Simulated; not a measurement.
Reactions of F2H4OSi2 (`F[SiH](F)O[SiH3]`).

Gas-phase electronic energies from the program, PBE0-D4/def2-TZVP geometries. CBS: MP2 limit from def2 TZ/QZ plus the TZ coupled-cluster correction, frozen cores. This one scheme is used for every species, atoms too. Open shells (•) are unrestricted, without spin–orbit coupling. Spin–orbit coupling would lower the free atoms: a little for Cl. For Ge, Se outer-core shells are correlated without core-valence functions, so the limit isn't a true one: a few kJ/mol of doubt a bond, and 10 to 20 or more in all where bonds break to atoms. Scalar relativity is left out up to krypton. Each species was taken in one conformer, which may not be the lowest.

Q: Order these by ΔE at CCSD(T)/CBS, lowest first. (Estimate.)
A. `F[SiH](F)O[SiH3]` → `O[SiH](F)F` + `[SiH2]`
B. `F[SiH](F)O[SiH3]` → H• + `F[Si](F)O[SiH3]`•
C. `F[SiH](F)O[SiH3]` + CH₃OH → `OC[SiH](F)F` + silanol
D. `F[SiH](F)O[SiH3]` + acetylene → `C#C[SiH](F)F` + silanol
E. `F[SiH](F)O[SiH3]` → H–F + `F[Si]O[SiH3]`
F. `F[SiH](F)O[SiH3]` + H₂Se → `F[SiH](F)[SeH]` + silanol
G. `F[SiH](F)O[SiH3]` + `[NH2][GeH3]` → `F[SiH](F)[NH][GeH3]` + silanol
H. `F[SiH](F)O[SiH3]` + Cl• → `F[SiH](F)O[SiH2]`• + HCl

A: H (-8.5 kcal/mol), G (+12.3 kcal/mol), F (+19.5 kcal/mol), D (+24.3 kcal/mol), C (+37.4 kcal/mol), E (+72.8 kcal/mol), A (+81.1 kcal/mol), B (+105.8 kcal/mol).

Largest T1 diagnostic: 0.014, for `F[Si]O[SiH3]`.

Wall-clock times of runs on species here (2 to 10 atoms): PBE0-D4/def2-TZVP relaxation (17 runs), 0.65 s to 2.9 min each; PBE0-D4/def2-TZVP vibrational analysis (15 runs), 0.9 s to 2.1 min each. They ran on 2 to 4 threads of various AMD EPYC, Arm Neoverse and Intel Xeon processors (where recorded). Some hosts were shared, so the times are rough. The program was a development build.
